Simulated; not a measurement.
Values are calculated unless marked as measured or tabulated.
Species: the neptunium ion Np62+. Configuration: [Ar] 3d10 4s2 4p1 (the NIST ground configuration).

Level of theory: scalar-relativistic Kohn-Sham, exchange-only LDA, spin-polarised, spherical densities, point nucleus; open shells are filled with parallel spins first (spin-orbit coupling, left out, can overturn this in heavy ions) (a radial shooting solver on a logarithmic mesh with Libxc functionals).

Energy parts (eV):
| part | energy |
|---|---|
| total | -692571.70 |
| kinetic | 834316.50 |
| electron-nucleus | -1628008.52 |
| Hartree | 109600.07 |
| exchange | -8479.75 |

Orbitals (lengths in bohr, moments of r in powers of bohr; <r^-3> diverges for s and p1/2):
orbital  occ.  eigenvalue (eV)  <r^-3>      <r^2>       <r^4>
1s up       1        -122982.5       -  0.0002535   1.843e-07
1s down     1        -122980.8       -  0.0002535   1.843e-07
2s up       1        -26148.07       -   0.003769  0.00002490
2s down     1        -26147.02       -   0.003769  0.00002490
2p up       3        -22290.70   49990   0.003387  0.00002286
2p down     3        -22289.31   49980   0.003387  0.00002286
3s up       1        -9253.278       -    0.02339   0.0008167
3s down     1        -9251.641       -    0.02338   0.0008159
3p up       3        -8172.808   12750    0.02486   0.0009527
3p down     3        -8170.956   12760    0.02485   0.0009515
3d up       5        -7297.470    1414    0.02038   0.0007046
3d down     5        -7295.823    1414    0.02037   0.0007034
4s up       1        -4571.216       -    0.08930     0.01103
4s down     1        -4562.928       -    0.08924     0.01102
4p up       1        -4163.070    4592    0.09774     0.01336
4p down     0        -4154.589    4598    0.09771     0.01336
4d up       0        -3814.817   507.9    0.09545     0.01317
4d down     0        -3806.743   508.9    0.09538     0.01316
5s up       0        -2717.452       -     0.2458     0.08073
5s down     0        -2712.391       -     0.2463     0.08107

The highest occupied level is 4p up at -4163.1 eV. Spin moment in Bohr magnetons: 1.

The run behind this took 0.2 s (wall time) on one thread (processor not recorded).
